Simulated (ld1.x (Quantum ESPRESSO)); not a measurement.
## Building the PAW potential for vanadium (PBE, scalar-relativistic).

ld1.x (Quantum ESPRESSO) 7.5 was run on this input:

```
&input
   title='V', zed=23., rel=1, dft='PBE', iswitch=3,
   config='[Ar] 3d3 4s1.5 4p0',
   nld=3, rlderiv=2.35, eminld=-7.0, emaxld=5.0, deld=0.02
 /
 &inputp
   pseudotype=3, lpaw=.true., tm=.true., lloc=-1, rcloc=1.10,
   nlcc=.true., new_core_ps=.true., rcore=1.30,
   which_augfun='PSQ', rmatch_augfun_nc=.true.,
   file_pseudopw='V.UPF', file_wfcaegen='ae.wfc', file_wfcncgen='nc.wfc', file_beta='beta', file_chi='chi', file_wfcusgen='us.wfc'
 /
6
3S  1  0   2.00   0.00  1.25  1.40  0.0
4S  2  0   1.50   0.00  1.25  1.40  0.0
3P  2  1   6.00   0.00  1.40  1.60  0.0
4P  3  1   0.00   0.00  1.40  1.60  0.0
3D  3  2   3.00   0.00  1.65  2.15  0.0
3D  3  2   0.00  -0.15  1.65  2.15  0.0
 &test
   configts(1)='3s2 3p6 3d3 4s1.5 4p0'
 /
```

Command:

```bash
ld1.x < V.in > V.out
```

Output (shortened: banner, matrices, multipoles, cross overlaps and the repeated all-electron block are left out):

```
Program LD1 v.7.5
     --------------------------- All-electron run ----------------------------

     V
     scalar relativistic calculation

     atomic number is 23.00
     dft =PBE   lsd =0 sic =0 latt =0  beta=0.20 tr2=1.0E-14
     Exchange-correlation= PBE
                           (   1   4   3   4   0   0   0)
     mesh =1181 r(mesh) = 100.93793 a.u. xmin = -7.00 dx = 0.01250
     1 Ry =  13.60569312 eV, c = 137.03599908

     n l     nl                  e(Ry)          e(Ha)          e(eV)
     1 0     1S 1( 2.00)      -394.5646      -197.2823     -5368.3244
     2 0     2S 1( 2.00)       -44.5562       -22.2781      -606.2181
     2 1     2P 1( 6.00)       -37.2449       -18.6224      -506.7426
     3 0     3S 1( 2.00)        -5.4281        -2.7140       -73.8524
     3 1     3P 1( 6.00)        -3.5033        -1.7516       -47.6647
     3 2     3D 1( 3.00)        -0.6417        -0.3209        -8.7311
     4 0     4S 1( 1.50)        -0.5661        -0.2831        -7.7027
     4 1     4P 1( 0.00)        -0.2955        -0.1477        -4.0202

     final scf error:  9.3E-15 reached in  26 iterations

     Etot =   -1897.785591 Ry,    -948.892795 Ha,  -25820.688362 eV

     Ekin =    1915.383476 Ry,     957.691738 Ha,   26060.119788 eV
     Encl =   -4511.164259 Ry,   -2255.582130 Ha,  -61377.516540 eV
     Eh   =     788.057836 Ry,     394.028918 Ha,   10722.073085 eV
     Exc  =     -90.062644 Ry,     -45.031322 Ha,   -1225.364696 eV

     normalization and overlap integrals

     s(1S/1S) =  1.000000  <r> =   0.0664  <r2> =    0.0059  r(max) =   0.0435
     s(2S/2S) =  1.000000  <r> =   0.3082  <r2> =    0.1123  r(max) =   0.2565
     s(2P/2P) =  1.000000  <r> =   0.2741  <r2> =    0.0926  r(max) =   0.2074
     s(3S/3S) =  1.000000  <r> =   0.9487  <r2> =    1.0386  r(max) =   0.8204
     s(3P/3P) =  1.000000  <r> =   1.0168  <r2> =    1.2189  r(max) =   0.8411
     s(3D/3D) =  1.000000  <r> =   1.4160  <r2> =    2.6776  r(max) =   0.8954
     s(4S/4S) =  1.000000  <r> =   3.1820  <r2> =   11.6095  r(max) =   2.6899
     s(4P/4P) =  1.000000  <r> =   4.1314  <r2> =   19.7746  r(max) =   3.3686

     ------------------------ End of All-electron run ------------------------

     --------------------- Generating PAW atomic setup --------------------

      Generating local potential from pseudized AE potential:
      Matching radius rcloc =   1.1000

      Local pseudo, rcloc= 1.094 Estimated cut-off energy=    20.44 Ry

      Computing core charge for nlcc:

       r > 1.30 : true rho core
      Core charge pseudized with two Bessel functions
      Integrated core pseudo-charge :   0.02
      Wfc-us  3S rcutus= 1.404  Estimated cut-off energy=    26.70 Ry
      Wfc-us  4S rcutus= 1.404  Estimated cut-off energy=    52.51 Ry
      Wfc-us  3P rcutus= 1.591  Estimated cut-off energy=    33.01 Ry
      Wfc-us  4P rcutus= 1.591  Estimated cut-off energy=    60.98 Ry
      Wfc-us  3D rcutus= 2.148  Estimated cut-off energy=    25.28 Ry
      Wfc-us  3D rcutus= 2.148  Estimated cut-off energy=    35.83 Ry

     Required augmentation: PSQ   radius:    2.150000

     Q pseudized with Bessel functions
     Expected ecutrho=     226.9409 due to l1=  0   l2=  2

     Estimated PAW energy = -213.189816 Ryd

     ------------------- End of pseudopotential generation -------------------

     Computing logarithmic derivative in   2.35909
     Computing logarithmic derivative in   2.35909
     Computing the partial wave expansion
     R is outside the sphere for l=    0 j= 0.00
     R is outside the sphere for l=    0 j= 0.00
     R is outside the sphere for l=    1 j= 0.00
     R is outside the sphere for l=    1 j= 0.00
     R is outside the sphere for l=    2 j= 0.00
     R is outside the sphere for l=    2 j= 0.00

     ---------------------- Testing the pseudopotential ----------------------

     V
     scalar relativistic calculation

     atomic number is 23.00   valence charge is 13.00
     dft = SLA  PW   PBX  PBC   lsd =0 sic =0 latt =0  beta=0.20 tr2=1.0E-14
     mesh =1181 r(mesh) = 100.93793 xmin = -7.00 dx = 0.01250

     n l     nl             e AE (Ry)        e PS (Ry)    De AE-PS (Ry)
     1 0     3S   1( 2.00)       -5.42805       -5.42802       -0.00004
     2 1     3P   1( 6.00)       -3.50329       -3.50326       -0.00003
     3 2     3D   1( 3.00)       -0.64172       -0.64170       -0.00002
     2 0     4S   1( 1.50)       -0.56614       -0.56613       -0.00001
     3 1     4P   1( 0.00)       -0.29548       -0.29547       -0.00001

     eps = 1.6E-15  iter =  6

     Etot =   -1897.785591 Ry,    -948.892795 Ha,  -25820.688362 eV
     Etotps =  -213.189804 Ry,    -106.594902 Ha,   -2900.595057 eV

     Ekin =     166.050875 Ry,      83.025437 Ha,    2259.237244 eV
     Encl =    -402.283326 Ry,    -201.141663 Ha,   -5473.343482 eV
     Ehrt =     113.105391 Ry,      56.552695 Ha,    1538.877235 eV
     Ecxc =     -90.062744 Ry,     -45.031372 Ha,   -1225.366053 eV
     (Ecc =      -0.007752 Ry,      -0.003876 Ha,      -0.105475 eV)

     ---------------------- End of pseudopotential test ----------------------
```

The ghost test of this file was not conclusive. Its overlap operator is not positive definite in a basis up to 400 Ry (lowest eigenvalue p -0.39), so the file is unfit for use: the generalised eigenproblem breaks down once the basis is large enough, and its test numbers describe a broken file.

Generation and configuration tests took about 1.9 s on one core of a shared server CPU.

Transferability test of the new file with ld1.x, input:

```
&input
   title='V', zed=23., rel=1, dft='PBE', iswitch=2,
   config='[Ar] 3d3 4s1.5 4p0'
 /
 &test
   file_pseudo='V.UPF', nconf=8,
   configts(1)='3s2 3p6 3d3 4s1.5 4p0',
   configts(2)='3s2 3p6 3d3 4s2 4p0',
   configts(3)='3s2 3p6 3d3 4s1 4p0',
   configts(4)='3s2 3p6 3d3 4s0 4p0',
   configts(5)='3s1 3p6 3d3 4s2 4p0',
   configts(6)='3s2 3p5 3d3 4s2 4p0',
   configts(7)='3s2 3p6 3d2 4s0 4p0',
   configts(8)='3s2 3p6 3d3 4s1 4p1'
 /
```

```bash
ld1.x < V.test.in > V.test.out
```

Pseudopotential blocks of its output, shortened (energy terms left out):

```
     ---------------------- Testing the pseudopotential ----------------------

     n l     nl             e AE (Ry)        e PS (Ry)    De AE-PS (Ry)
     1 0     3S   1( 2.00)       -5.42805       -5.42802       -0.00004
     2 1     3P   1( 6.00)       -3.50329       -3.50326       -0.00003
     3 2     3D   1( 3.00)       -0.64172       -0.64170       -0.00002
     2 0     4S   1( 1.50)       -0.56614       -0.56613       -0.00001
     3 1     4P   1( 0.00)       -0.29548       -0.29547       -0.00001

     eps = 1.6E-15  iter =  6

     Etot =   -1897.785591 Ry,    -948.892795 Ha,  -25820.688362 eV
     Etotps =  -213.189804 Ry,    -106.594902 Ha,   -2900.595057 eV

     ---------------------- End of pseudopotential test ----------------------

          ---------------------- Testing the pseudopotential ----------------------

     n l     nl             e AE (Ry)        e PS (Ry)    De AE-PS (Ry)
     1 0     3S   1( 2.00)       -5.16220       -5.16218       -0.00002
     2 1     3P   1( 6.00)       -3.23697       -3.23695       -0.00002
     3 2     3D   1( 3.00)       -0.37958       -0.37958       -0.00001
     2 0     4S   1( 2.00)       -0.34559       -0.34557       -0.00001
     3 1     4P   1( 0.00)       -0.10613       -0.10612       -0.00000

     eps = 3.9E-15  iter = 10

     Etot =   -1898.012815 Ry,    -949.006408 Ha,  -25823.779905 eV
     Etotps =  -213.417046 Ry,    -106.708523 Ha,   -2903.686833 eV
     dEtot_ae =      -0.227224 Ry
     dEtot_ps =      -0.227241 Ry,   Delta E=       0.000017 Ry

     ---------------------- End of pseudopotential test ----------------------

          ---------------------- Testing the pseudopotential ----------------------

     n l     nl             e AE (Ry)        e PS (Ry)    De AE-PS (Ry)
     1 0     3S   1( 2.00)       -5.72074       -5.72066       -0.00008
     2 1     3P   1( 6.00)       -3.79624       -3.79618       -0.00006
     3 2     3D   1( 3.00)       -0.92848       -0.92842       -0.00006
     2 0     4S   1( 1.00)       -0.80115       -0.80115        0.00000
     3 1     4P   1( 0.00)       -0.50232       -0.50232       -0.00000

     eps = 2.2E-16  iter = 10

     Etot =   -1897.444328 Ry,    -948.722164 Ha,  -25816.045246 eV
     Etotps =  -212.848517 Ry,    -106.424258 Ha,   -2895.951602 eV
     dEtot_ae =       0.341263 Ry
     dEtot_ps =       0.341288 Ry,   Delta E=      -0.000025 Ry

     ---------------------- End of pseudopotential test ----------------------

          ---------------------- Testing the pseudopotential ----------------------

     n l     nl             e AE (Ry)        e PS (Ry)    De AE-PS (Ry)
     1 0     3S   1( 2.00)       -6.37798       -6.37767       -0.00031
     2 1     3P   1( 6.00)       -4.45281       -4.45260       -0.00021
     3 2     3D   1( 3.00)       -1.56677       -1.56655       -0.00023
     2 0     4S   1( 0.00)       -1.30829       -1.30832        0.00003
     3 1     4P   1( 0.00)       -0.95286       -0.95290        0.00004

     eps = 3.8E-15  iter =  8

     Etot =   -1896.393595 Ry,    -948.196797 Ha,  -25801.749288 eV
     Etotps =  -211.797693 Ry,    -105.898846 Ha,   -2881.654410 eV
     dEtot_ae =       1.391996 Ry
     dEtot_ps =       1.392112 Ry,   Delta E=      -0.000116 Ry

     ---------------------- End of pseudopotential test ----------------------

          ---------------------- Testing the pseudopotential ----------------------

     n l     nl             e AE (Ry)        e PS (Ry)    De AE-PS (Ry)
     1 0     3S   1( 1.00)       -6.26440       -6.26522        0.00082
     2 1     3P   1( 6.00)       -4.31725       -4.31900        0.00175
     3 2     3D   1( 3.00)       -1.36728       -1.36701       -0.00027
     2 0     4S   1( 2.00)       -0.93168       -0.93152       -0.00016
     3 1     4P   1( 0.00)       -0.59102       -0.59101       -0.00002

     eps = 5.3E-15  iter = 14

     Etot =   -1892.321851 Ry,    -946.160925 Ha,  -25746.350392 eV
     Etotps =  -207.725034 Ry,    -103.862517 Ha,   -2826.243063 eV
     dEtot_ae =       5.463740 Ry
     dEtot_ps =       5.464771 Ry,   Delta E=      -0.001031 Ry

     ---------------------- End of pseudopotential test ----------------------

          ---------------------- Testing the pseudopotential ----------------------

     n l     nl             e AE (Ry)        e PS (Ry)    De AE-PS (Ry)
     1 0     3S   1( 2.00)       -6.24089       -6.24272        0.00183
     2 1     3P   1( 5.00)       -4.29524       -4.29742        0.00218
     3 2     3D   1( 3.00)       -1.34786       -1.34832        0.00046
     2 0     4S   1( 2.00)       -0.93090       -0.93083       -0.00007
     3 1     4P   1( 0.00)       -0.59090       -0.59098        0.00008

     eps = 2.3E-15  iter = 11

     Etot =   -1894.268293 Ry,    -947.134146 Ha,  -25772.833087 eV
     Etotps =  -209.670826 Ry,    -104.835413 Ha,   -2852.716916 eV
     dEtot_ae =       3.517298 Ry
     dEtot_ps =       3.518978 Ry,   Delta E=      -0.001681 Ry

     ---------------------- End of pseudopotential test ----------------------

          ---------------------- Testing the pseudopotential ----------------------

     n l     nl             e AE (Ry)        e PS (Ry)    De AE-PS (Ry)
     1 0     3S   1( 2.00)       -7.62866       -7.62659       -0.00207
     2 1     3P   1( 6.00)       -5.68090       -5.67978       -0.00112
     3 2     3D   1( 2.00)       -2.71620       -2.71451       -0.00168
     2 0     4S   1( 0.00)       -2.04038       -2.03981       -0.00056
     3 1     4P   1( 0.00)       -1.60409       -1.60398       -0.00011

     eps = 3.2E-15  iter =  9

     Etot =   -1894.269646 Ry,    -947.134823 Ha,  -25772.851498 eV
     Etotps =  -209.674534 Ry,    -104.837267 Ha,   -2852.767368 eV
     dEtot_ae =       3.515945 Ry
     dEtot_ps =       3.515270 Ry,   Delta E=       0.000674 Ry

     ---------------------- End of pseudopotential test ----------------------

          ---------------------- Testing the pseudopotential ----------------------

     n l     nl             e AE (Ry)        e PS (Ry)    De AE-PS (Ry)
     1 0     3S   1( 2.00)       -5.26665       -5.26660       -0.00005
     2 1     3P   1( 6.00)       -3.34152       -3.34147       -0.00005
     3 2     3D   1( 3.00)       -0.47760       -0.47758       -0.00002
     2 0     4S   1( 1.00)       -0.40662       -0.40662       -0.00000
     3 1     4P   1( 1.00)       -0.15422       -0.15422       -0.00000

     eps = 3.3E-15  iter =  9

     Etot =   -1897.766798 Ry,    -948.883399 Ha,  -25820.432679 eV
     Etotps =  -213.171014 Ry,    -106.585507 Ha,   -2900.339405 eV
     dEtot_ae =       0.018792 Ry
     dEtot_ps =       0.018790 Ry,   Delta E=       0.000002 Ry

     ---------------------- End of pseudopotential test ----------------------
```
